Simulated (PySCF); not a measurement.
An element was calculated at PBE (PySCF 2.14, spin-free X2C, a triple-zeta basis, no spin-orbit coupling), in the ground configurations that NIST lists.

* electron affinity: 3.066 eV
* first ionisation energy: 9.956 eV
* second ionisation energy: 17.745 eV
* third ionisation energy: 28.615 eV

**Question.** Which element is it?

**Answer.** Astatine (At, Z = 85), in aug-cc-pwCVTZ-DK3 with one added diffuse shell each of s, d, f type. NIST lists 9.318, 17.88 ± 0.02, 26.58 ± 0.05 eV for these ionisation energies.
